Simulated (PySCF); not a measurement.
A GIAO shielding run with PySCF (density fitting, non-relativistic, gas phase) on SMILES N#C[SiH2][SiH2][Si@H](SCC)N, C3H12N2SSi3:

```
$ OMP_NUM_THREADS=1 python probes_run.py task.json out

{"job": {"kind": "nmr", "xc": "PBE0", "basis": "pcSseg-1"}, "charge": 0, "multiplicity": 1}
C     -3.610281    -0.331398    -0.604952
C     -2.979475    -0.007207     0.734062
S     -1.694526     1.284085     0.596873
Si     0.013388     0.135735    -0.050747
N      0.129426    -1.153831     1.084464
Si     1.780879     1.638107    -0.214432
Si     3.844603     0.564212    -0.230483
C      3.462740    -1.217842     0.182848
N      3.112167    -2.277830     0.448741
H     -2.877232    -0.768358    -1.279274
H     -4.009087     0.571086    -1.063142
H     -4.423032    -1.042478    -0.467177
H     -2.518732    -0.886047     1.181394
H     -3.716851     0.404475     1.422543
H     -0.323374    -0.538208    -1.307568
H      0.828907    -1.866240     0.940412
H      0.045235    -0.954453     2.069543
H      1.710574     2.451879    -1.438828
H      1.821645     2.627704     0.875617
H      4.553076     0.458028    -1.509504
H      4.841031     0.925523     0.783842
```

Hardware: 1 thread of an Intel Xeon, shared host. The job also computes population analyses, field gradients.

Task: How large is the calculation?

Result: 102 electrons, 241 basis functions and 1337 auxiliary functions.

Task: How long does it take, and how much memory does it need?

Result: 2.3 min of wall time, with 14 SCF cycles and 5 response iterations; peak memory 1 GiB. Times on a shared host scatter by some tens of per cent.
